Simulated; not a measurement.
Am3+, 92 electrons, occupied as [Hg] 5f7 6p5 (not the ground configuration). All-electron calculation, scalar-relativistic Kohn-Sham, PBE, spin-polarised, spherical densities, finite nucleus; open shells are filled with parallel spins first (spin-orbit coupling, left out, can overturn this in heavy ions); Fermi nuclear charge, rms radius 5.9048 fm. Program: a radial shooting solver on a logarithmic mesh with Libxc functionals.

Normalised radial functions P(r) = r R(r), r in bohr:

```
   r/bohr * 5d down, o 5f up (the largest magnitude, 1.28, reaches the edge; | marks zero, & curves that meet)
0.0006116                             &
0.0008222                             &
 0.001105                             &
 0.001474                             &
 0.001982                             &
 0.002665                             &
 0.003555                             &
 0.004779                             &
 0.006425                             &
  0.00857                             &
  0.01152                             &
  0.01549                             o*
  0.02066                             o *
  0.02778                             o  *
  0.03735                             o    *
  0.04981                             |o      *
  0.06697                             | o       *
  0.09004                             |  o       *
   0.1201                             |     o*
   0.1615                          *  |        o
   0.2171                *            |         o
   0.2895              *              |       o
   0.3893                           * | o
   0.5233                     o       |               *
    0.698            o                |                          *
   0.9385         o                   |                      *
    1.262           o                 |            *
    1.683                o            |   *
    2.263                      o      |*
    3.042                          o  *
    4.057                            o*
    5.455                             &
```

5d down: eigenvalue -134.44 eV, 2 radial nodes at r = 0.149, 0.405 bohr, <r> = 0.822 bohr, 90 % of the charge inside 1.20 bohr. 5f up: eigenvalue -29.760 eV, 1 radial node at r = 0.410 bohr, <r> = 1.26 bohr, 90 % of the charge inside 2.01 bohr.

Timing: the calculation behind this took 0.43 s of wall time on one thread (processor not recorded).
